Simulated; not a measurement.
Input file for C₂H₆GeOS (`C=[CH][GeH]([OH])[SH]`):

```yaml
crystal:
  periodic: [false, false, false]
  atoms:
    - {symbol: C, position_ang: [-1.498366, 0.368271, 1.098112]}
    - {symbol: C, position_ang: [-0.684778, -0.625816, 0.763586]}
    - {symbol: Ge, position_ang: [0.989781, -0.293961, -0.125342]}
    - {symbol: O, position_ang: [1.097956, 1.481904, -0.190810]}
    - {symbol: S, position_ang: [1.039754, -1.140132, -2.182755]}
    - {symbol: H, position_ang: [-2.448817, 0.184704, 1.591492]}
    - {symbol: H, position_ang: [-1.242696, 1.403122, 0.894007]}
    - {symbol: H, position_ang: [-0.960014, -1.655546, 0.975374]}
    - {symbol: H, position_ang: [2.230859, -0.893632, 0.559341]}
    - {symbol: H, position_ang: [1.717211, 1.777662, -0.862005]}
    - {symbol: H, position_ang: [-0.175589, -0.663576, -2.500299]}
basis:
  gaussian: {orbitals: def2-TZVPP}
correlation: {method: ccsd_t}
output: {orbitals: {seedname: orbitals}}
```

```sh
$ dft run in.yaml --threads 4 --pin off --events-out ev --progress --plain --max-ram 10444MiB
```

Output of the program, abridged:

```
Functional definition: HF
1606 factors; integrals over basis functions are off by at most 8.9e-4 eV
mean field evaluation 1: about -71482.4389 eV, gradient 4.5e1 eV
mean field evaluation 2: about -71482.6756 eV, gradient 4.5e1 eV
mean field evaluation 4: about -71487.0703 eV, gradient 4.7e0 eV
mean field evaluation 8: about -71487.1510 eV, gradient 2.9e-1 eV
mean field evaluation 16: about -71487.1516 eV, gradient 1.9e-6 eV
mean field -71487.15158446 eV, -2627.1043649972 hartree, gradient 1.9e-6 eV, S^2 0.000000; 0 other end points of the search recorded, 0 dependent functions left out
17 core orbitals not correlated: weight in the atoms' cores, before any rotation towards them, 1.000 or more for the frozen orbitals, at most 0.000 for the correlated occupied ones
reference -71487.15158446 eV, -2627.1043649972 hartree; 20, 20 occupied and 230, 230 virtual orbitals, 1606 factors
second order -27.14801530 eV of doubles, -0.00000000 eV of singles
cycle   1  -27.30937466 eV  change   -1.6e-1 eV  update   1.2e-1
cycle   2  -28.05059723 eV  change   -7.4e-1 eV  update   3.5e-2
cycle   3  -28.19064663 eV  change   -1.4e-1 eV  update   1.7e-2
cycle   4  -28.17835621 eV  change    1.2e-2 eV  update   4.5e-3
cycle   5  -28.17813107 eV  change    2.3e-4 eV  update   2.0e-3
cycle   6  -28.17897563 eV  change   -8.4e-4 eV  update   5.2e-4
cycle   7  -28.17876403 eV  change    2.1e-4 eV  update   2.1e-4
cycle   8  -28.17875253 eV  change    1.1e-5 eV  update   6.3e-5
cycle   9  -28.17877365 eV  change   -2.1e-5 eV  update   2.7e-5
perturbative correction -1.20128701 eV, -0.0441464833 hartree
Total energy: -71516.53164512 eV, -2628.1840623118 hartree
```

It took 92 s on 4 threads of an AMD EPYC 9R45 on a shared host, with 6.8 GiB of host memory at the peak.

Correlation energy per correlated electron: -0.735 eV. T1 diagnostic: 0.0117.
